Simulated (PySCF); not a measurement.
Os(C5H4Me)(CO)2(SnCl3), C8H7Cl3O2OsSn (singlet state).
SMILES: `C[c-]12->[Os+]345(<-[C-]#[O+])(<-[C-]#[O+])(<-[cH]([cH]->3[cH]->41)[cH]->52)[Sn]([Cl])([Cl])[Cl]`

The closed-shell ground state was solved at several levels (PySCF, density fitting, gas phase). Isolated species at its PBE0-D3(BJ)/def2-SVP geometry, gas phase. Atoms past krypton carry effective core potentials; spin–orbit coupling is left out.

```
                                              level  basis functions  total energy (Eh)  HOMO (eV)  LUMO (eV)  gap (eV)  dipole (D)
wB97X-D/pcSseg-1 (def2-TZVP on Os, def2-TZVP on Sn)              367         -2145.2547      -9.19      -0.63      8.56        9.81
                                CAM-B3LYP/def2-SVPD              410         -2144.3897      -8.64      -1.39      7.25        9.58
```

(1) Estimate the row for PBE0/pcSseg-1 (def2-TZVP on Os, def2-TZVP on Sn), a basis of 367 functions; the other rows only guide the guess.

(2) Over all these levels, which gives the widest orbital gap and which the narrowest?

(3) How far do the dipole and the HOMO energy spread over the levels?

Results:

(1) Total energy -2144.3501 Eh, HOMO -7.49 eV, LUMO -2.26 eV, gap 5.23 eV, dipole 9.64 D.

(2) wB97X-D/pcSseg-1 (def2-TZVP on Os, def2-TZVP on Sn) (range-separated hybrid) has the widest, 8.56 eV, and PBE0/pcSseg-1 (def2-TZVP on Os, def2-TZVP on Sn) (global hybrid, 25 % exact exchange) the narrowest, 5.23 eV. The two share the basis. From the narrowest to the widest the HOMO moves by -1.70 eV and the LUMO by +1.63 eV.

(3) The dipole runs from 9.58 to 9.81 D (mean 9.68 D) and the HOMO from -9.19 to -7.49 eV.

Note: wB97X-D ran without an empirical dispersion term, which enters the total energy and its gradient alone.

Time and hardware: 3 timed runs behind this (inputs of 22 atoms) took 2.7 to 5.5 min of wall time each, on 2 threads of Intel Xeon 6975P-C. Of these: TDDFT CAM-B3LYP/def2-SVPD, 5.5 min. The hosts were shared, so the times are rough.
